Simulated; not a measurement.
```yaml
crystal:
  periodic: [false, false, false]
  atoms:
    - {symbol: C, position_ang: [3.928041, -0.723965, 1.545115]}
    - {symbol: O, position_ang: [2.800175, -1.464897, 1.243120]}
    - {symbol: Ag, position_ang: [1.115396, -0.695527, 0.510942]}
    - {symbol: P, position_ang: [-0.876850, 0.064735, -0.333485]}
    - {symbol: C, position_ang: [-0.909282, 0.359403, -2.128714]}
    - {symbol: C, position_ang: [-2.305139, -1.032299, -0.073741]}
    - {symbol: C, position_ang: [-1.447759, 1.650829, 0.350753]}
    - {symbol: H, position_ang: [4.363877, -0.201182, 0.674334]}
    - {symbol: H, position_ang: [3.760603, 0.046750, 2.319390]}
    - {symbol: H, position_ang: [4.718877, -1.386090, 1.934906]}
    - {symbol: H, position_ang: [-0.676879, -0.568847, -2.652781]}
    - {symbol: H, position_ang: [-1.887362, 0.723374, -2.453445]}
    - {symbol: H, position_ang: [-0.145872, 1.094017, -2.389160]}
    - {symbol: H, position_ang: [-3.216284, -0.603110, -0.498091]}
    - {symbol: H, position_ang: [-2.110441, -1.998921, -0.540725]}
    - {symbol: H, position_ang: [-2.447063, -1.196135, 0.995477]}
    - {symbol: H, position_ang: [-0.698036, 2.419835, 0.158796]}
    - {symbol: H, position_ang: [-1.567110, 1.557693, 1.431161]}
    - {symbol: H, position_ang: [-2.398901, 1.954328, -0.093870]}
basis:
  gaussian: {orbitals: def2-mTZVPP, fitting: {mean_field: cc-pVTZ-jkfit}}
hamiltonian: {xc: {name: B97M-V}}
accuracy: high
output: {forces: true}
```

```sh
$ dft run in.yaml --threads 4 --pin off --events-out ev --progress --plain --max-ram 66560MiB --backend cpu
```

(1) How does the program answer? (Estimate.)

Results:

(1) Computed: The input was rejected before any iteration.
```
Functional definition: B97M-V
Error: <dir> the basis set cc-pVTZ-JKFIT has no functions for Ag
```
